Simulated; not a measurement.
Species: Si29H24(OH)12 nanodot, groups spread as far apart as possible (charge 0, multiplicity 1).

The numbers are results of PBE-D3(BJ)/def2-SVP, not measurements. No frequencies were computed at this level.

Input:
```yaml
crystal:
  periodic: [false, false, false]
  atoms:
    - { symbol: Si, position_ang: [-0.011997, -0.048533, -0.01051] }
    - { symbol: Si, position_ang: [-1.379194, -1.412144, 1.37701] }
    - { symbol: Si, position_ang: [-1.428971, 1.299044, -1.378321] }
    - { symbol: Si, position_ang: [1.359723, -1.448168, -1.381127] }
    - { symbol: Si, position_ang: [1.328496, 1.339343, 1.396995] }
    - { symbol: Si, position_ang: [-2.700575, -2.763139, -0.094063] }
    - { symbol: Si, position_ang: [-2.709626, -0.181336, -2.758212] }
    - { symbol: Si, position_ang: [-2.725472, 0.068026, 2.665081] }
    - { symbol: Si, position_ang: [-2.770276, 2.660766, 0.066698] }
    - { symbol: Si, position_ang: [-0.084251, -2.797111, -2.726203] }
    - { symbol: Si, position_ang: [0.073572, -2.661084, 2.815253] }
    - { symbol: Si, position_ang: [0.04061, 2.658013, -2.671585] }
    - { symbol: Si, position_ang: [-0.145467, 2.690057, 2.720102] }
    - { symbol: Si, position_ang: [2.608398, -2.791653, 0.13321] }
    - { symbol: Si, position_ang: [2.694466, 0.056898, -2.666899] }
    - { symbol: Si, position_ang: [2.727289, -0.098999, 2.706389] }
    - { symbol: Si, position_ang: [2.639352, 2.691451, -0.062574] }
    - { symbol: Si, position_ang: [-4.133293, -1.547908, -1.507204] }
    - { symbol: Si, position_ang: [-4.193286, 1.4573, 1.47408] }
    - { symbol: Si, position_ang: [-1.462754, -4.20966, -1.45357] }
    - { symbol: Si, position_ang: [-1.441988, -1.562712, -4.173248] }
    - { symbol: Si, position_ang: [-1.557304, 1.478895, 4.134136] }
    - { symbol: Si, position_ang: [-1.527661, 4.097711, 1.446937] }
    - { symbol: Si, position_ang: [1.423227, -4.154087, 1.634737] }
    - { symbol: Si, position_ang: [1.511112, -1.419457, 4.200498] }
    - { symbol: Si, position_ang: [1.48687, 1.481174, -4.090403] }
    - { symbol: Si, position_ang: [1.453148, 4.117948, -1.496611] }
    - { symbol: Si, position_ang: [4.092958, -1.536532, 1.444253] }
    - { symbol: Si, position_ang: [4.095937, 1.508261, -1.466516] }
    - { symbol: H, position_ang: [-4.893303, -2.47574, -2.378381] }
    - { symbol: H, position_ang: [-5.243789, -0.880642, -0.800473] }
    - { symbol: H, position_ang: [-5.34621, 0.7674, 0.867532] }
    - { symbol: H, position_ang: [-4.903419, 2.34428, 2.432563] }
    - { symbol: H, position_ang: [-2.343643, -4.989414, -2.355765] }
    - { symbol: H, position_ang: [-0.729569, -5.301334, -0.784856] }
    - { symbol: H, position_ang: [-2.341935, -2.423588, -4.976167] }
    - { symbol: H, position_ang: [-0.770388, -0.816797, -5.258635] }
    - { symbol: H, position_ang: [-2.520917, 2.364479, 4.83791] }
    - { symbol: H, position_ang: [-0.951215, 0.799839, 5.294976] }
    - { symbol: H, position_ang: [-2.413403, 4.903465, 2.323086] }
    - { symbol: H, position_ang: [-0.824903, 5.196448, 0.747592] }
    - { symbol: H, position_ang: [0.797725, -5.334981, 1.013341] }
    - { symbol: H, position_ang: [2.416102, -4.826186, 2.514736] }
    - { symbol: H, position_ang: [0.844528, -0.71473, 5.3111] }
    - { symbol: H, position_ang: [2.400027, -2.334657, 4.956593] }
    - { symbol: H, position_ang: [0.859904, 0.876429, -5.28134] }
    - { symbol: H, position_ang: [2.405484, 2.433509, -4.779949] }
    - { symbol: H, position_ang: [0.828908, 5.306234, -0.877888] }
    - { symbol: H, position_ang: [2.382522, 4.822037, -2.425386] }
    - { symbol: H, position_ang: [4.896902, -2.420745, 2.327959] }
    - { symbol: H, position_ang: [5.197504, -0.871959, 0.718391] }
    - { symbol: H, position_ang: [5.275568, 0.918924, -0.80188] }
    - { symbol: H, position_ang: [4.803712, 2.449059, -2.38222] }
    - { symbol: O, position_ang: [-3.560679, -3.817174, 0.837358] }
    - { symbol: H, position_ang: [-4.118437, -3.524536, 1.550905] }
    - { symbol: O, position_ang: [3.471578, 3.544613, 1.105686] }
    - { symbol: H, position_ang: [4.122579, 4.202071, 0.879047] }
    - { symbol: O, position_ang: [-3.815241, 3.524993, -0.86972] }
    - { symbol: H, position_ang: [-3.524174, 4.026722, -1.62433] }
    - { symbol: O, position_ang: [3.389534, -3.725832, -0.993937] }
    - { symbol: H, position_ang: [4.066836, -4.352967, -0.76167] }
    - { symbol: O, position_ang: [-3.7684, 0.73942, -3.625315] }
    - { symbol: H, position_ang: [-3.483038, 1.433623, -4.210929] }
    - { symbol: O, position_ang: [-3.5495, -1.117928, 3.505538] }
    - { symbol: H, position_ang: [-4.219863, -0.895114, 4.144511] }
    - { symbol: O, position_ang: [0.863888, -3.653339, -3.764782] }
    - { symbol: H, position_ang: [1.664776, -4.07965, -3.475566] }
    - { symbol: O, position_ang: [-0.870889, -3.665303, 3.719651] }
    - { symbol: H, position_ang: [-1.616425, -3.339525, 4.213426] }
    - { symbol: O, position_ang: [-1.119051, 3.499233, -3.525973] }
    - { symbol: H, position_ang: [-0.888082, 4.141353, -4.190543] }
    - { symbol: O, position_ang: [0.771227, 3.566752, 3.772604] }
    - { symbol: H, position_ang: [1.506792, 4.099166, 3.486983] }
    - { symbol: O, position_ang: [3.580313, -1.023118, -3.54435] }
    - { symbol: H, position_ang: [4.211792, -0.78355, -4.214334] }
    - { symbol: O, position_ang: [3.639088, 0.85369, 3.6963] }
    - { symbol: H, position_ang: [4.157441, 1.581703, 3.368264] }
basis:
  gaussian: { orbitals: def2-svp }
hamiltonian:
  xc: pbe
  dispersion: d3bj
relax:
  max_steps: 150
  f_tol: 0.02
scf:
  lower_state_search: "off"
```

Output:

```
[...]
reference -253390.01197925 eV, -9311.9111863186 hartree; 269, 269 occupied and 601, 601 virtual orbitals, 9488 factors
relax step   3: F+E_penalty+E_count = -253395.92273502 eV  Δ(F+E_penalty+E_count) = -3.888e-1 eV  max|allowed force component| = 5.848e-1 eV/Å  Δτ_max = 0.1917 Å  (21 SCF iters, accepted)
these checks for a lower state are left out or cut short: stability, starts, cluster_reference, orbital_swaps, neighbouring_geometries, increment
9488 factors; their error is unknown
mean field evaluation 32: about -253390.1316 eV, gradient 3.7e-4 eV
mean field -253390.13161155 eV, -9311.9155827246 hartree, gradient 1.5e-6 eV, S^2 0.000000; 0 other end points of the search recorded, 0 dependent functions left out
reference -253390.13172037 eV, -9311.9155867236 hartree; 269, 269 occupied and 601, 601 virtual orbitals, 9488 factors
relax step   4: F+E_penalty+E_count = -253396.09780076 eV  Δ(F+E_penalty+E_count) = -1.751e-1 eV  max|allowed force component| = 1.020e0 eV/Å  Δτ_max = 0.1944 Å  (27 SCF iters, accepted)
these checks for a lower state are left out or cut short: stability, starts, cluster_reference, orbital_swaps, neighbouring_geometries, increment
9488 factors; their error is unknown
mean field -253390.28329925 eV, -9311.9211571448 hartree, gradient 2.5e-6 eV, S^2 0.000000; 0 other end points of the search recorded, 0 dependent functions left out
reference -253390.28340709 eV, -9311.9211611076 hartree; 269, 269 occupied and 601, 601 virtual orbitals, 9488 factors
relax step   5: F+E_penalty+E_count = -253396.27258185 eV  Δ(F+E_penalty+E_count) = -1.748e-1 eV  max|allowed force component| = 6.302e-1 eV/Å  Δτ_max = 0.1397 Å  (21 SCF iters, accepted)
these checks for a lower state are left out or cut short: stability, starts, cluster_reference, orbital_swaps, neighbouring_geometries, increment
9488 factors; their error is unknown
mean field -253390.37365487 eV, -9311.9244776525 hartree, gradient 3.8e-6 eV, S^2 0.000000; 0 other end points of the search recorded, 0 dependent functions left out
reference -253390.37376120 eV, -9311.9244815598 hartree; 269, 269 occupied and 601, 601 virtual orbitals, 9488 factors
relax step   6: F+E_penalty+E_count = -253396.39529180 eV  Δ(F+E_penalty+E_count) = -1.227e-1 eV  max|allowed force component| = 3.584e-1 eV/Å  Δτ_max = 0.1924 Å  (20 SCF iters, accepted)
these checks for a lower state are left out or cut short: stability, starts, cluster_reference, orbital_swaps, neighbouring_geometries, increment
9488 factors; their error is unknown
mean field -253390.37110606 eV, -9311.9243839854 hartree, gradient 4.8e-6 eV, S^2 0.000000; 0 other end points of the search recorded, 0 dependent functions left out
reference -253390.37121183 eV, -9311.9243878725 hartree; 269, 269 occupied and 601, 601 virtual orbitals, 9488 factors
relax step   7: F+E_penalty+E_count = -253396.41763837 eV  Δ(F+E_penalty+E_count) = -2.235e-2 eV  max|allowed force component| = 3.272e-1 eV/Å  Δτ_max = 0.1939 Å  (22 SCF iters, accepted)
these checks for a lower state are left out or cut short: stability, starts, cluster_reference, orbital_swaps, neighbouring_geometries, increment
9488 factors; their error is unknown
mean field evaluation 64: about -253390.4138 eV, gradient 9.2e-7 eV
mean field -253390.41382020 eV, -9311.9259537010 hartree, gradient 9.2e-7 eV, S^2 0.000000; 0 other end points of the search recorded, 0 dependent functions left out
reference -253390.41392634 eV, -9311.9259576016 hartree; 269, 269 occupied and 601, 601 virtual orbitals, 9488 factors
relax step   8: F+E_penalty+E_count = -253396.43301567 eV  Δ(F+E_penalty+E_count) = -1.538e-2 eV  max|allowed force component| = 1.608e-1 eV/Å  Δτ_max = 0.2000 Å  (24 SCF iters, accepted)
these checks for a lower state are left out or cut short: stability, starts, cluster_reference, orbital_swaps, neighbouring_geometries, increment
9488 factors; their error is unknown
mean field -253390.44115798 eV, -9311.9269583461 hartree, gradient 2.4e-6 eV, S^2 0.000000; 0 other end points of the search recorded, 0 dependent functions left out
reference -253390.44126394 eV, -9311.9269622398 hartree; 269, 269 occupied and 601, 601 virtual orbitals, 9488 factors
relax step   9: F+E_penalty+E_count = -253396.49573091 eV  Δ(F+E_penalty+E_count) = -6.272e-2 eV  max|allowed force component| = 5.823e-2 eV/Å  Δτ_max = 0.1520 Å  (21 SCF iters, accepted)
these checks for a lower state are left out or cut short: stability, starts, cluster_reference, orbital_swaps, neighbouring_geometries, increment
9488 factors; their error is unknown
mean field -253390.43703460 eV, -9311.9268068146 hartree, gradient 2.0e-6 eV, S^2 0.000000; 0 other end points of the search recorded, 0 dependent functions left out
reference -253390.43714032 eV, -9311.9268106997 hartree; 269, 269 occupied and 601, 601 virtual orbitals, 9488 factors
relax step  10: F+E_penalty+E_count = -253396.49669006 eV  Δ(F+E_penalty+E_count) = -9.591e-4 eV  max|allowed force component| = 6.283e-2 eV/Å  Δτ_max = 0.0675 Å  (21 SCF iters, accepted)
these checks for a lower state are left out or cut short: stability, starts, cluster_reference, orbital_swaps, neighbouring_geometries, increment
9488 factors; their error is unknown
mean field -253390.44115569 eV, -9311.9269582619 hartree, gradient 1.9e-6 eV, S^2 0.000000; 0 other end points of the search recorded, 0 dependent functions left out
reference -253390.44126133 eV, -9311.9269621438 hartree; 269, 269 occupied and 601, 601 virtual orbitals, 9488 factors
relax step  11: F+E_penalty+E_count = -253396.50383936 eV  Δ(F+E_penalty+E_count) = -7.149e-3 eV  max|allowed force component| = 1.865e-2 eV/Å  Δτ_max = 0.0473 Å  (22 SCF iters, accepted)
Total energy: -253396.50394500 eV, -9312.1497616593 hartree
Atom 0 at     0.039978    -0.077215    -0.053976 Å, force     0.004272    -0.009759     0.001245 eV/Å
Atom 1 at    -1.298553    -1.368813     1.292557 Å, force     0.001613    -0.007641    -0.004151 eV/Å
Atom 2 at    -1.384387     1.196684    -1.325792 Å, force    -0.002986    -0.003532    -0.008714 eV/Å
Atom 3 at     1.339837    -1.446176    -1.384230 Å, force     0.003202     0.001863     0.000955 eV/Å
Atom 4 at     1.287033     1.235884     1.354757 Å, force     0.001902    -0.002792     0.003299 eV/Å
Atom 5 at    -2.781345    -2.673938     0.012285 Å, force    -0.003074     0.003504    -0.015599 eV/Å
Atom 6 at    -2.550729    -0.091602    -2.913168 Å, force    -0.000042    -0.012981     0.001356 eV/Å
Atom 7 at    -2.704697    -0.091947     2.648744 Å, force    -0.000727    -0.005869    -0.002038 eV/Å
Atom 8 at    -2.823272     2.534738    -0.034366 Å, force     0.004428     0.000400    -0.004442 eV/Å
Atom 9 at     0.042697    -2.932675    -2.666244 Å, force     0.000103    -0.007324     0.012757 eV/Å
Atom 10 at    -0.014376    -2.577035     2.850739 Å, force     0.004351     0.007136    -0.003853 eV/Å
Atom 11 at    -0.154122     2.720061    -2.579498 Å, force    -0.001149    -0.002060    -0.004831 eV/Å
Atom 12 at    -0.032196     2.550332     2.790529 Å, force     0.008678    -0.000172    -0.004292 eV/Å
Atom 13 at     2.581329    -2.878122    -0.008327 Å, force     0.001743     0.005053     0.009524 eV/Å
Atom 14 at     2.660487     0.036323    -2.650043 Å, force     0.002113     0.000724    -0.001774 eV/Å
Atom 15 at     2.903521    -0.005538     2.528218 Å, force     0.001547    -0.000081    -0.007088 eV/Å
Atom 16 at     2.516947     2.770540     0.115605 Å, force     0.001674    -0.001723     0.002170 eV/Å
Atom 17 at    -4.009376    -1.428544    -1.621411 Å, force     0.001524     0.002353    -0.002341 eV/Å
Atom 18 at    -4.204949     1.311096     1.452753 Å, force    -0.006615    -0.000056    -0.002532 eV/Å
Atom 19 at    -1.543128    -4.148223    -1.355372 Å, force     0.006210     0.008864     0.003497 eV/Å
Atom 20 at    -1.274162    -1.675719    -4.161661 Å, force    -0.001181     0.003454    -0.004282 eV/Å
Atom 21 at    -1.523882     1.315434     4.155818 Å, force     0.002126     0.001772     0.008105 eV/Å
Atom 22 at    -1.557925     3.833503     1.500284 Å, force    -0.003693     0.001376     0.002605 eV/Å
Atom 23 at     1.328164    -4.084677     1.622901 Å, force    -0.008289     0.001785     0.007077 eV/Å
Atom 24 at     1.638522    -1.315203     4.034264 Å, force     0.008446     0.000073     0.002173 eV/Å
Atom 25 at     1.344855     1.528833    -3.971405 Å, force    -0.004334     0.000442    -0.000635 eV/Å
Atom 26 at     1.294940     4.173043    -1.370302 Å, force     0.003307     0.007825    -0.002915 eV/Å
Atom 27 at     4.126070    -1.623623     1.266290 Å, force     0.004085    -0.002061    -0.005075 eV/Å
Atom 28 at     3.941478     1.570915    -1.342341 Å, force     0.000162    -0.002305     0.004455 eV/Å
Atom 29 at    -4.683308    -2.458600    -2.498939 Å, force     0.005973    -0.001457     0.000433 eV/Å
Atom 30 at    -5.090017    -0.587924    -0.997400 Å, force     0.001444    -0.000080    -0.000413 eV/Å
Atom 31 at    -5.306395     0.515267     0.810779 Å, force     0.003877    -0.004424    -0.002068 eV/Å
Atom 32 at    -4.830806     2.281865     2.426812 Å, force     0.000846     0.004569     0.006122 eV/Å
Atom 33 at    -2.482496    -4.795547    -2.347408 Å, force    -0.002115     0.000917     0.002079 eV/Å
Atom 34 at    -0.866684    -5.247703    -0.582725 Å, force    -0.002345     0.000173    -0.001803 eV/Å
Atom 35 at    -2.283556    -2.575473    -4.835924 Å, force    -0.003861     0.001379    -0.000039 eV/Å
Atom 36 at    -0.447549    -1.024858    -5.237542 Å, force     0.000958    -0.001316    -0.000432 eV/Å
Atom 37 at    -2.499359     2.282608     4.784701 Å, force    -0.005447     0.004708    -0.000010 eV/Å
Atom 38 at    -0.885576     0.512599     5.254705 Å, force     0.002293    -0.006426    -0.003208 eV/Å
Atom 39 at    -2.533711     4.477825     2.460256 Å, force     0.001616    -0.002818    -0.001195 eV/Å
Atom 40 at    -0.842230     4.952982     0.791327 Å, force    -0.001559    -0.004340     0.002074 eV/Å
Atom 41 at     0.552399    -5.199228     0.976197 Å, force    -0.002064     0.000223     0.001382 eV/Å
Atom 42 at     2.365286    -4.717311     2.525476 Å, force    -0.000909     0.001801     0.000940 eV/Å
Atom 43 at     1.032501    -0.448893     5.104354 Å, force    -0.000151    -0.000766    -0.001579 eV/Å
Atom 44 at     2.521266    -2.336168     4.715083 Å, force     0.000790    -0.002474    -0.003175 eV/Å
Atom 45 at     0.617932     0.819769    -5.081462 Å, force    -0.000541     0.003140     0.003328 eV/Å
Atom 46 at     2.319797     2.493023    -4.615583 Å, force    -0.002464     0.002735     0.001986 eV/Å
Atom 47 at     0.585804     5.310647    -0.689413 Å, force    -0.001446    -0.001307     0.000319 eV/Å
Atom 48 at     2.277158     4.774533    -2.351904 Å, force     0.002968     0.000663    -0.003064 eV/Å
Atom 49 at     4.803917    -2.520969     2.277761 Å, force    -0.003098     0.000643     0.000832 eV/Å
Atom 50 at     5.202306    -1.013064     0.409786 Å, force    -0.002284     0.001960    -0.001405 eV/Å
Atom 51 at     5.049541     0.896859    -0.579462 Å, force    -0.002718     0.002230     0.000231 eV/Å
Atom 52 at     4.588951     2.524075    -2.325725 Å, force    -0.001659     0.000647     0.000837 eV/Å
Atom 53 at    -3.823557    -3.421133     1.123416 Å, force    -0.000719     0.002962     0.017362 eV/Å
Atom 54 at    -3.885106    -2.888441     1.948861 Å, force    -0.000930    -0.009099    -0.008476 eV/Å
Atom 55 at     3.304471     3.569330     1.450238 Å, force     0.000996     0.007212    -0.003451 eV/Å
Atom 56 at     3.953384     4.261213     1.218170 Å, force    -0.000466    -0.002312     0.002560 eV/Å
Atom 57 at    -3.689197     3.493091    -1.135816 Å, force     0.001437    -0.008511     0.008514 eV/Å
Atom 58 at    -3.143173     3.681494    -1.930534 Å, force     0.000482    -0.000326    -0.003317 eV/Å
Atom 59 at     3.191835    -3.976917    -1.191258 Å, force    -0.011109     0.008675    -0.000597 eV/Å
Atom 60 at     3.634388    -4.768850    -0.832555 Å, force    -0.003026     0.001981     0.001823 eV/Å
Atom 61 at    -3.323034     1.027834    -3.931598 Å, force     0.005789     0.011038     0.001030 eV/Å
Atom 62 at    -2.845693     1.886538    -3.933637 Å, force    -0.001657    -0.003986    -0.003559 eV/Å
Atom 63 at    -3.469654    -1.466274     3.422922 Å, force    -0.000496     0.018654    -0.000267 eV/Å
Atom 64 at    -4.149483    -1.253672     4.091049 Å, force    -0.003150    -0.000029     0.002988 eV/Å
Atom 65 at     1.163941    -3.971373    -3.393440 Å, force     0.010185    -0.000878     0.003842 eV/Å
Atom 66 at     1.946136    -4.097877    -2.804275 Å, force    -0.008058    -0.003753    -0.007285 eV/Å
Atom 67 at    -1.115315    -3.296042     3.921035 Å, force    -0.002442    -0.000021    -0.000480 eV/Å
Atom 68 at    -1.971210    -2.808862     3.913433 Å, force     0.005233    -0.007259    -0.002433 eV/Å
Atom 69 at    -1.491838     3.489353    -3.389399 Å, force     0.003995     0.006854     0.003318 eV/Å
Atom 70 at    -1.265306     4.176937    -4.044710 Å, force    -0.001036    -0.003444    -0.000690 eV/Å
Atom 71 at     1.053040     3.514332     3.671487 Å, force    -0.008233    -0.005125    -0.002249 eV/Å
Atom 72 at     1.837288     3.735205     3.122783 Å, force     0.001809    -0.001381     0.001699 eV/Å
Atom 73 at     3.680956    -0.899567    -3.633803 Å, force    -0.003812     0.001234     0.002772 eV/Å
Atom 74 at     4.221053    -0.388425    -4.264021 Å, force    -0.000196     0.000437     0.000562 eV/Å
Atom 75 at     3.938528     1.132900     3.246553 Å, force    -0.003449    -0.005033     0.001920 eV/Å
Atom 76 at     3.894920     1.993553     2.773734 Å, force     0.001351     0.003454    -0.002413 eV/Å
Dipole moment:     0.765750     0.974845    -0.288562 e Å
Checks for a lower state left out: stability, starts, cluster_reference, orbital_swaps, neighbouring_geometries, increment
```

Cost: roughly 30 core-minutes.
